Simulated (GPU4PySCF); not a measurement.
Al2(mu-Me)2(OMe)4 (C6H18Al2O4), SMILES [Al]([O]C)([CH3])[O]C.[O](C)[Al]([CH3])[O]C (of the two monomers; the molecule is their bridged dimer), neutral, multiplicity 1.

Geometry: ωB97X-D3(BJ)/def2-TZVP. The isomer is the one that the SMILES or the coordinates give; other isomers of the formula were not compared. The values are those of a single conformer.

Level of theory: ωB97X-D3(BJ)/def2-TZVP (GPU4PySCF).

Frequencies are harmonic and unscaled.

Q: Estimate the vibrational spectrum. (The exact figures need the calculation; the answer reports its results.)

A: 
```csv
mode,ν (cm⁻¹),IR (km/mol),Raman (Å⁴/amu),depolarisation,moving atoms (share of kinetic energy)
1,20,2.8,0.2,0.73,"C 43 %, H 28 %, O 20 %, Al 8 %"
2,24,0.2,0.1,0.74,"C 55 %, H 28 %, O 13 %"
3,29,0.6,0.2,0.75,"H 58 %, C 36 %"
4,42,0.1,0.3,0.71,"H 52 %, C 39 %, O 9 %"
5,48,2.6,0.5,0.71,"C 53 %, H 30 %, O 14 %"
6,58,0.3,0.1,0.59,H 92 %
7,68,0.0,0.1,0.68,H 96 %
8,75,0.6,0.3,0.74,"H 46 %, C 37 %, O 13 %"
9,78,0.4,0.2,0.75,"H 87 %, C 9 %"
10,83,3.4,0.2,0.75,"C 48 %, H 36 %, O 10 %"
11,92,3.5,0.2,0.69,"C 42 %, H 27 %, O 23 %"
12,99,0.4,0.4,0.46,"C 39 %, O 25 %, H 23 %, Al 13 %"
13,126,0.8,0.1,0.75,"C 41 %, O 30 %, H 27 %"
14,146,1.4,0.2,0.54,"O 52 %, H 25 %, C 17 %"
15,164,7.7,0.3,0.17,"H 60 %, O 29 %, C 9 %"
16,174,2.9,0.4,0.63,"H 48 %, O 33 %, C 16 %"
17,185,0.8,0.2,0.57,"H 76 %, O 12 %, C 10 %"
18,188,6.7,0.5,0.71,"O 44 %, H 29 %, C 24 %"
19,222,5.8,0.2,0.45,"O 41 %, Al 29 %, H 17 %, C 13 %"
20,228,2.9,0.0,–,"O 32 %, C 25 %, H 24 %, Al 19 %"
21,237,3.1,0.1,0.74,"O 57 %, Al 26 %, H 11 %"
22,256,57.6,0.4,0.37,"O 45 %, C 26 %, Al 16 %, H 13 %"
23,275,48.1,0.1,0.71,"O 50 %, C 21 %, H 15 %, Al 14 %"
24,357,3.3,3.0,0.75,"C 58 %, Al 19 %, H 17 %"
25,375,1.8,2.0,0.36,"O 40 %, Al 35 %, C 19 %"
26,389,47.5,0.3,0.26,"C 36 %, H 30 %, Al 20 %, O 14 %"
27,498,0.7,24.4,0.07,"C 75 %, H 16 %"
28,572,197.6,0.6,0.30,"C 45 %, Al 43 %, H 11 %"
29,618,4.2,2.4,0.74,"H 79 %, C 12 %"
30,641,219.7,0.4,0.68,"O 40 %, Al 34 %, C 19 %"
31,671,143.8,0.1,0.47,"H 74 %, C 23 %"
32,678,15.1,0.2,0.53,"H 75 %, C 23 %"
33,698,23.3,5.7,0.26,"Al 38 %, O 23 %, H 20 %, C 19 %"
34,711,5.1,3.3,0.07,"H 39 %, C 23 %, Al 22 %, O 16 %"
35,787,10.6,3.3,0.75,"Al 52 %, O 22 %, C 19 %"
36,837,212.2,0.5,0.67,"Al 45 %, H 23 %, C 20 %, O 11 %"
37,1172,108.5,3.7,0.73,"O 33 %, H 33 %, C 32 %"
38,1176,88.4,1.4,0.64,"O 34 %, H 33 %, C 31 %"
39,1179,297.9,2.2,0.62,"H 38 %, O 30 %, C 30 %"
40,1186,86.9,2.4,0.45,"H 48 %, C 27 %, O 24 %"
41,1192,3.0,2.4,0.71,"H 77 %, C 18 %"
42,1194,0.4,1.5,0.75,"H 77 %, C 18 %"
43,1196,1.4,1.1,0.75,"H 77 %, C 18 %"
44,1196,0.2,2.2,0.75,"H 78 %, C 18 %"
45,1224,69.8,0.3,0.56,"H 46 %, O 29 %, C 24 %"
46,1228,187.8,3.6,0.75,"H 43 %, O 31 %, C 24 %"
47,1232,202.1,1.0,0.47,"H 42 %, O 32 %, C 24 %"
48,1235,240.7,2.4,0.63,"O 39 %, H 31 %, C 27 %"
49,1301,54.7,0.2,0.47,"H 85 %, C 15 %"
50,1306,26.5,0.8,0.39,"H 85 %, C 14 %"
51,1448,2.1,3.7,0.75,H 95 %
52,1454,5.1,3.4,0.69,H 95 %
53,1461,2.0,5.1,0.75,H 96 %
54,1466,5.3,1.8,0.56,H 96 %
55,1498,7.9,4.3,0.74,"H 89 %, C 10 %"
56,1499,3.2,3.4,0.44,"H 88 %, C 11 %"
57,1501,1.7,4.1,0.56,"H 89 %, C 10 %"
58,1504,2.4,4.6,0.64,"H 89 %, C 9 %"
59,1505,10.2,7.4,0.75,H 95 %
60,1507,1.8,8.5,0.73,H 96 %
61,1508,1.4,6.3,0.74,H 95 %
62,1510,1.3,11.1,0.75,H 96 %
63,1512,4.8,7.3,0.75,H 96 %
64,1516,4.1,13.5,0.73,H 96 %
65,1517,6.7,10.5,0.75,H 96 %
66,1520,6.7,9.3,0.71,H 95 %
67,3002,84.6,35.0,0.07,H 97 %
68,3004,37.5,203.6,0.01,H 97 %
69,3008,90.3,131.1,0.01,H 97 %
70,3019,96.2,177.8,0.01,H 98 %
71,3035,1.2,39.7,0.04,H 96 %
72,3036,1.0,199.8,0.01,H 96 %
73,3062,52.7,73.1,0.51,"H 91 %, C 9 %"
74,3064,80.1,66.6,0.39,"H 91 %, C 9 %"
75,3065,54.2,62.0,0.38,"H 91 %, C 9 %"
76,3081,45.9,67.7,0.72,"H 90 %, C 10 %"
77,3087,44.7,85.7,0.70,"H 90 %, C 10 %"
78,3089,10.7,45.2,0.75,"H 91 %, C 9 %"
79,3089,43.8,118.3,0.65,"H 91 %, C 9 %"
80,3091,2.7,42.4,0.75,"H 91 %, C 9 %"
81,3094,46.0,88.1,0.63,"H 91 %, C 9 %"
82,3097,52.3,108.7,0.57,"H 91 %, C 9 %"
83,3153,2.0,48.0,0.62,"H 91 %, C 9 %"
84,3158,1.5,51.2,0.59,"H 91 %, C 9 %"
```
